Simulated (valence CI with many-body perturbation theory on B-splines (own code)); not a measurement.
Rg⁸⁰⁺: electric-dipole lines

Computed by relativistic CI+MBPT: three valence electrons over a frozen Dirac-Fock core [Ar] 3d10, a basis of 11 s, 11 p, 10 d, 8 f, 5 g, 2 h functions for each j, with the one-electron correlation potential Σ1, the two-electron term Σ2, the three-electron term Σ3, Breit, model QED; selected CI, second order for the rest, scaled by the run's own slope (own B-spline code, finite nucleus).

No measured spectrum was set against this ion. As an estimate, large intervals hold to a few tenths of a per cent, small ones and those within an open d or f shell to about a per cent. The list stops below the first excitations out of the core. The start configuration was taken from a lighter ion of the sequence.

Lines 201 to 250 of 600 in falling wavelength, among levels below 236.22 Ry, chosen from the strongest by gf and those to the six lowest levels. Wavelengths and rates use the calculated energies. Electric multipoles are in the length gauge, E1 and E2 with the static RPA response of the core. Weak lines are less certain than strong ones. Lines between different terms over intervals too small for the method are left out, as are lines whose strength nearly cancels. Where a level lies close to another of its J and parity, the split of strength between their lines is uncertain. The highest levels of a list are the least certain.

Levels are named by their leading jj configuration (3d3/2^4 stands for four electrons in 3d with j = 3/2), which in mixed levels can hold well under half, so a name can repeat and another be missing. Letters in brackets count levels of one name in rising energy.

| λ vac (Å) | Upper | Lower | A (s⁻¹) | log gf | Branch % |
| --- | --- | --- | --- | --- | --- |
| 27.22 | (4s 4p1/2 4d5/2) J=3/2 | (4s 4p1/2 4p3/2) J=1/2 | 1.62e+12 | -0.14 | 49.6 |
| 27.20 | (4s 4d3/2 4f5/2) J=5/2 [a] | (4s 4d3/2^2) J=5/2 | 3.48e+11 | -0.63 | 1.1 |
| 27.18 | (4s 4p1/2 4d5/2) J=5/2 [b] | (4s 4p1/2 4p3/2) J=3/2 [b] | 1.61e+12 | 0.03 | 76.8 |
| 27.14 | (4s 4d3/2 4d5/2) J=5/2 [a] | (4s 4p3/2 4d3/2) J=5/2 [a] | 7.08e+11 | -0.33 | 4.3 |
| 27.09 | (4s 4d5/2^2) J=3/2 | (4s 4p3/2 4d5/2) J=1/2 | 1.23e+12 | -0.27 | 22.6 |
| 27.07 | (4s 4p1/2 4f5/2) J=5/2 [b] | (4s 4p1/2 4d3/2) J=3/2 [b] | 1.02e+12 | -0.17 | 67.0 |
| 27.05 | (4s 4d5/2^2) J=9/2 | (4s 4p3/2 4d5/2) J=7/2 [a] | 2.30e+12 | 0.40 | 45.6 |
| 27.04 | (4p1/2 4d3/2 4d5/2) J=5/2 [a] | (4p1/2 4p3/2 4d3/2) J=5/2 [a] | 9.10e+11 | -0.22 | 18.1 |
| 27.03 | (4s 4p1/2 4f5/2) J=3/2 | (4s 4p1/2 4d3/2) J=3/2 [b] | 2.97e+11 | -0.89 | 16.1 |
| 27.03 | (4s 4p1/2 4d5/2) J=3/2 | (4s 4p1/2 4p3/2) J=3/2 [b] | 4.69e+11 | -0.69 | 14.4 |
| 27.02 | (4s 4d3/2 4d5/2) J=3/2 [b] | (4s 4p3/2 4d3/2) J=3/2 [b] | 1.40e+12 | -0.21 | 4.2 |
| 27.02 | (4p1/2 4d3/2 4d5/2) J=3/2 [a] | (4p1/2 4p3/2 4d3/2) J=1/2 [a] | 4.30e+11 | -0.73 | 12.8 |
| 26.99 | (4s 4d5/2^2) J=1/2 | (4s 4p3/2 4d5/2) J=3/2 [b] | 2.55e+12 | -0.25 | 50.5 |
| 26.98 | (4p1/2 4p3/2 4f5/2) J=3/2 [b] | (4p1/2 4p3/2 4d3/2) J=3/2 [b] | 1.12e+12 | -0.31 | 4.8 |
| 26.97 | (4p1/2 4d3/2 4d5/2) J=3/2 [a] | (4p1/2 4p3/2 4d3/2) J=3/2 [a] | 1.17e+12 | -0.29 | 35.0 |
| 26.89 | (4p1/2^2 4d5/2) J=5/2 | (4p1/2^2 4p3/2) J=3/2 | 1.79e+12 | 0.07 | 84.4 |
| 26.88 | (4p1/2 4d5/2^2) J=1/2 | (4p1/2 4p3/2 4d5/2) J=1/2 | 1.16e+12 | -0.60 | 27.2 |
| 26.88 | (4p1/2 4p3/2 4d5/2) J=3/2 [b] | (4p1/2 4p3/2^2) J=1/2 | 1.81e+12 | -0.11 | 8.6 |
| 26.87 | (4p1/2 4d5/2^2) J=1/2 | (4p1/2 4p3/2 4d5/2) J=3/2 [b] | 2.83e+12 | -0.21 | 66.5 |
| 26.86 | (4p1/2 4p3/2 4d5/2) J=1/2 | (4p1/2 4p3/2^2) J=1/2 | 2.20e+12 | -0.32 | 13.3 |
| 26.85 | (4s 4p3/2 4d5/2) J=5/2 [a] | (4s 4p3/2^2) J=5/2 | 1.57e+12 | 0.01 | 22.8 |
| 26.81 | (4p1/2 4d3/2 4d5/2) J=1/2 | (4p1/2 4p3/2 4d3/2) J=1/2 [a] | 1.71e+12 | -0.43 | 70.5 |
| 26.79 | (4s 4p3/2 4d5/2) J=1/2 | (4s 4p3/2^2) J=1/2 | 2.34e+12 | -0.30 | 67.6 |
| 26.77 | (4p1/2 4p3/2 4f5/2) J=1/2 | (4p1/2 4p3/2 4d3/2) J=1/2 [b] | 1.06e+12 | -0.64 | 6.3 |
| 26.75 | (4p1/2 4d3/2 4d5/2) J=3/2 [b] | (4p1/2 4p3/2 4d3/2) J=1/2 [b] | 1.90e+12 | -0.09 | 6.2 |
| 26.74 | (4s 4p1/2 4f5/2) J=3/2 | (4s 4p1/2 4d3/2) J=1/2 | 1.11e+12 | -0.32 | 60.5 |
| 26.72 | (4p1/2 4d3/2 4d5/2) J=3/2 [a] | (4p1/2 4p3/2 4d3/2) J=5/2 [a] | 2.45e+11 | -0.98 | 7.3 |
| 26.71 | (4s 4p3/2 4d5/2) J=3/2 [b] | (4s 4p3/2^2) J=3/2 | 3.22e+11 | -0.86 | 1.1 |
| 26.70 | (4p1/2 4d3/2 4d5/2) J=5/2 [b] | (4p1/2 4p3/2 4d3/2) J=3/2 [b] | 2.35e+12 | 0.18 | 8.1 |
| 26.68 | (4s 4d5/2^2) J=5/2 | (4s 4p3/2 4d5/2) J=3/2 [a] | 6.04e+11 | -0.41 | 11.9 |
| 26.66 | (4s 4d3/2 4f5/2) J=3/2 [a] | (4s 4d3/2^2) J=3/2 | 8.39e+11 | -0.45 | 2.5 |
| 26.66 | (4s 4d3/2 4d5/2) J=7/2 [b] | (4s 4p3/2 4d3/2) J=7/2 | 2.11e+11 | -0.74 | 0.6 |
| 26.66 | (4s^2 4f5/2) J=5/2 | (4s^2 4d3/2) J=3/2 | 1.29e+12 | -0.08 | 91.1 |
| 26.66 | (4s 4p3/2 4f5/2) J=3/2 [b] | (4s 4p3/2 4d3/2) J=1/2 [b] | 1.48e+12 | -0.20 | 4.4 |
| 26.64 | (4s 4p1/2 4d5/2) J=7/2 | (4s 4p1/2 4p3/2) J=5/2 | 1.85e+12 | 0.20 | 97.0 |
| 26.61 | (4s 4d5/2^2) J=1/2 | (4s 4p3/2 4d5/2) J=1/2 | 1.37e+12 | -0.54 | 27.1 |
| 26.61 | (4s 4d5/2^2) J=7/2 | (4s 4p3/2 4d5/2) J=7/2 [b] | 1.01e+12 | -0.07 | 16.5 |
| 26.60 | (4s 4d3/2 4f5/2) J=5/2 [b] | (4s 4d3/2^2) J=5/2 | 6.90e+11 | -0.36 | 1.9 |
| 26.60 | (4s 4d3/2 4d5/2) J=3/2 [a] | (4s 4p3/2 4d3/2) J=3/2 [a] | 1.19e+12 | -0.30 | 6.6 |
| 26.57 | (4s 4d3/2 4f5/2) J=3/2 [b] | (4s 4d3/2^2) J=1/2 | 1.26e+12 | -0.27 | 3.7 |
| 26.57 | (4s^2 4d5/2) J=5/2 | (4s^2 4p3/2) J=3/2 | 2.24e+12 | 0.15 | 100.0 |
| 26.52 | (4s 4d5/2^2) J=5/2 | (4s 4p3/2 4d5/2) J=7/2 [a] | 3.30e+11 | -0.68 | 6.5 |
| 26.51 | (4s 4p3/2 4f5/2) J=5/2 [b] | (4s 4p3/2 4d3/2) J=3/2 [b] | 2.10e+12 | 0.12 | 6.5 |
| 26.49 | (4p1/2 4p3/2 4d5/2) J=5/2 [b] | (4p1/2 4p3/2^2) J=5/2 | 3.88e+11 | -0.61 | 1.7 |
| 26.49 | (4s 4d3/2 4f5/2) J=5/2 [a] | (4s 4d3/2^2) J=3/2 | 7.18e+11 | -0.34 | 2.3 |
| 26.47 | (4s 4p1/2 4d5/2) J=5/2 [a] | (4s 4p1/2 4p3/2) J=3/2 [a] | 2.07e+12 | 0.12 | 95.7 |
| 26.46 | (4s 4d3/2 4f5/2) J=1/2 | (4s 4d3/2^2) J=1/2 | 1.61e+12 | -0.47 | 4.2 |
| 26.45 | (4p1/2 4d5/2^2) J=3/2 | (4p1/2 4p3/2 4d5/2) J=5/2 [a] | 3.30e+11 | -0.86 | 4.0 |
| 26.44 | (4p1/2 4p3/2 4d5/2) J=7/2 [b] | (4p1/2 4p3/2^2) J=5/2 | 3.17e+12 | 0.42 | 17.8 |
| 26.42 | (4s 4p3/2 4d5/2) J=3/2 [b] | (4s 4p3/2^2) J=1/2 | 1.83e+12 | -0.12 | 6.0 |

How does gf follow from A for the line at 27.05 Å?

gf = 1.4992 × (2J+1)_upper × A / σ², with σ = 3696894 cm⁻¹ and 2J+1 = 10: gf = 2.52.

Cost: the calculation behind this took 70 s on one thread of Intel Xeon 6975P-C (Granite Rapids). The host was shared with other jobs, which can slow a run.
